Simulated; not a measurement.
Results of a calculation; reference values are marked as such.
Q: Db2+, 103 electrons, occupied as [Rn] 5f14 6d2 7s1 (the NIST ground configuration). Level of theory: Dirac Kohn-Sham, PBE, spin-unpolarised, spherical densities, point nucleus; open shells are shared between the two j in proportion to 2j + 1 (a radial shooting solver on a logarithmic mesh with Libxc functionals). Some entries of the table are withheld. Estimate them.

| orbital | occ. | eigenvalue (eV) | <r^2> (bohr^2) |
|---|---|---|---|
| 1s1/2 | 2 | -161832.3 | 0.0001742 |
| 2s1/2 | 2 | -31898.67 | (1) |
| 2p1/2 | 2 | -30850.20 | 0.001671 |
| 2p3/2 | 4 | -23256.66 | 0.002825 |
| 3s1/2 | 2 | -8390.166 | 0.01643 |
| 3p1/2 | 2 | -7921.087 | 0.01456 |
| 3p3/2 | 4 | -6111.524 | 0.02056 |
| 3d3/2 | 4 | -5424.034 | (2) |
| 3d5/2 | 6 | -5092.244 | (3) |
| 4s1/2 | 2 | -2312.721 | 0.07442 |
| 4p1/2 | 2 | -2095.006 | (4) |
| 4p3/2 | 4 | -1593.114 | (5) |
| 4d3/2 | 4 | -1265.535 | 0.09433 |
| 4d5/2 | 6 | -1179.665 | 0.1017 |
| 4f5/2 | 6 | -748.2600 | 0.08962 |
| 4f7/2 | 8 | -723.7397 | 0.09292 |
| 5s1/2 | 2 | -567.4076 | 0.2970 |
| 5p1/2 | 2 | -475.4588 | 0.3138 |
| 5p3/2 | 4 | -339.8602 | 0.4207 |
| 5d3/2 | 4 | -209.3274 | 0.4945 |
| 5d5/2 | 6 | -189.6510 | 0.5362 |
| 6s1/2 | 2 | -101.2045 | 1.375 |
| 6p1/2 | 2 | -72.1998 | 1.663 |
| 6p3/2 | 4 | -49.2771 | 2.452 |
| 5f5/2 | 6 | -42.3610 | 0.9373 |
| 5f7/2 | 8 | -39.0255 | 0.9959 |
| 7s1/2 | 1 | -20.7034 | 8.500 |
| 6d3/2 | 0.8 | (6) | 5.061 |
| 6d5/2 | 1.2 | (7) | 5.699 |
| 7p1/2 | 0 | -14.8776 | (8) |
| 7p3/2 | 0 | -12.1447 | (9) |

A: 
(1) 2s1/2 <r^2> (bohr^2): 0.002510
(2) 3d3/2 <r^2> (bohr^2): 0.01517
(3) 3d5/2 <r^2> (bohr^2): 0.01671
(4) 4p1/2 <r^2> (bohr^2): 0.07311
(5) 4p3/2 <r^2> (bohr^2): 0.09803
(6) 6d3/2 eigenvalue (eV): -19.5248
(7) 6d5/2 eigenvalue (eV): -18.0305
(8) 7p1/2 <r^2> (bohr^2): 11.93
(9) 7p3/2 <r^2> (bohr^2): 16.52

Run time: the run behind this took 0.29 s of wall time on one thread (processor not recorded).
